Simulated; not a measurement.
C₂H₅Br₄NW⁺, that is W(NEt)Br4 with one electron fewer. The state is a doublet with charge 1. Geometry r2SCAN-D4/def2-SVP, that of the neutral singlet; atoms count from 1.

```xyz
13

W    -1.941    0.085   -0.163
N    -0.316    0.226    0.359
C     1.057    0.294    0.715
C     1.943   -0.358   -0.343
H     1.316    1.361    0.854
H     1.174   -0.200    1.697
H     2.995   -0.293   -0.029
H     1.679   -1.417   -0.472
H     1.831    0.149   -1.312
Br   -3.202    1.289    1.607
Br   -2.637   -2.037    0.934
Br   -1.703   -1.214   -2.270
Br   -2.196    2.116   -1.578
```

In the def2 sets W takes a core potential; there is no spin–orbit coupling.

(1) Estimate the Mulliken populations from the PBE0/def2-TZVP orbitals of the program.

(2) Where does the spin sit?

(3) And the Mayer bond orders between heavy atoms (over 0.3)?

Results:

(1) 
```json
{"atom": "W1", "charge (e)": "1.07", "spin (α − β)": "-0.17", "d electrons": "3.85"}
{"atom": "N2", "charge (e)": "-0.21", "spin (α − β)": "0.01", "d electrons": "–"}
{"atom": "C3", "charge (e)": "-0.12", "spin (α − β)": "0.00", "d electrons": "–"}
{"atom": "C4", "charge (e)": "-0.37", "spin (α − β)": "0.00", "d electrons": "–"}
{"atom": "H5", "charge (e)": "0.18", "spin (α − β)": "0.00", "d electrons": "–"}
{"atom": "H6", "charge (e)": "0.18", "spin (α − β)": "0.00", "d electrons": "–"}
{"atom": "H7", "charge (e)": "0.18", "spin (α − β)": "0.00", "d electrons": "–"}
{"atom": "H8", "charge (e)": "0.15", "spin (α − β)": "0.00", "d electrons": "–"}
{"atom": "H9", "charge (e)": "0.15", "spin (α − β)": "0.00", "d electrons": "–"}
{"atom": "Br10", "charge (e)": "-0.05", "spin (α − β)": "0.30", "d electrons": "–"}
{"atom": "Br11", "charge (e)": "-0.05", "spin (α − β)": "0.29", "d electrons": "–"}
{"atom": "Br12", "charge (e)": "-0.06", "spin (α − β)": "0.28", "d electrons": "–"}
{"atom": "Br13", "charge (e)": "-0.05", "spin (α − β)": "0.29", "d electrons": "–"}
```
Mulliken values depend strongly on the basis.

(2) Summed by element: W -0.17, N 0.01, C 0.00, H 0.00, Br 1.16, of 1 unpaired in all. Largest on single atoms: Br10 0.30, Br13 0.29, Br11 0.29.

(3) W1–N2 2.29 (1.71 Å); W1–Br10 0.97 (2.48 Å); W1–Br11 0.97 (2.49 Å); W1–Br12 0.99 (2.49 Å); W1–Br13 0.97 (2.49 Å); N2–C3 0.87 (1.42 Å); C3–C4 1.00 (1.53 Å).
